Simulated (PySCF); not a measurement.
C4H4N (SMILES [c-]1ccc[nH]1), charge -1, singlet, at a GFN2-xTB geometry; DF-MP2/def2-SVP (PySCF).

This input is right and runs as meant.

Here is a job for PySCF.
```python
from pyscf import gto, scf, mp

mol = gto.Mole()
mol.atom = '''
    H    -0.00206189    0.03049081    2.12624397
    N    -0.00126690    0.06226066    1.11454632
    C    -0.00536836    1.24878006    0.38025704
    C     0.00402321   -1.07819475    0.34249460
    C    -0.00216324    0.74976132   -0.93377641
    C     0.00353821   -0.66177312   -0.96168226
    H     0.00762357   -2.07251365    0.77880786
    H    -0.00381748    1.36563644   -1.83533637
    H     0.00694517   -1.31087927   -1.83529748
'''
mol.basis = 'def2-svp'
mol.charge = -1
mol.verbose = 4
mol.build()

mf = scf.RHF(mol)
mf = mf.density_fit(auxbasis='def2-universal-jkfit')
mf.kernel()

pt = mp.MP2(mf, frozen=5)
pt.kernel()
print('E(MP2) = %.10f' % pt.e_tot)
```

It converges to -208.68634 Eh.

Edit:
```diff
-pt = mp.MP2(mf, frozen=5)
+pt = mp.MP2(mf)
 pt.kernel()
```

Q: What does the program do after this edit?

A: frozen was left out, so core electrons are correlated in a valence basis. The run ends without an error, but with the wrong result: -208.70042 Eh against -208.68634 Eh for the correct input (-8.84 kcal/mol). Signs: MP2 correlation energy -0.7092 Eh in place of -0.6951 Eh.

Edit:
```diff
-pt = mp.MP2(mf, frozen=5)
+pt = mp.MP2(mf, frozen=[1, 2, 3, 4, 5])
 pt.kernel()
```

Q: Predict the outcome of the edited job.

A: The frozen orbitals were listed from 1, but PySCF counts from 0. The run ends without an error, but with the wrong result: -208.63090 Eh against -208.68634 Eh for the correct input (34.78 kcal/mol). Signs: MP2 correlation energy -0.6396 Eh in place of -0.6951 Eh.

Edit:
```diff
 pt.kernel()
-print('E(MP2) = %.10f' % pt.e_tot)
+print('E(MP2) = %.10f' % pt.e_corr)
```

Q: What happens when this is run?

A: pt.e_corr was printed as the total energy. The run ends without an error and prints the correlation energy, -0.69507 Eh, under the name of the total, which is -208.68634 Eh.

Edit:
```diff
-pt = mp.MP2(mf, frozen=5)
+pt = mp.MP2(mf)
 pt.kernel()
+pt.frozen = 5
 print('E(MP2) = %.10f' % pt.e_tot)
```

Q: What does the program do after this edit?

A: frozen was set behind kernel(). The run ends without an error, but with the wrong result: -208.70042 Eh against -208.68634 Eh for the correct input (-8.84 kcal/mol). Signs: MP2 correlation energy -0.7092 Eh in place of -0.6951 Eh.
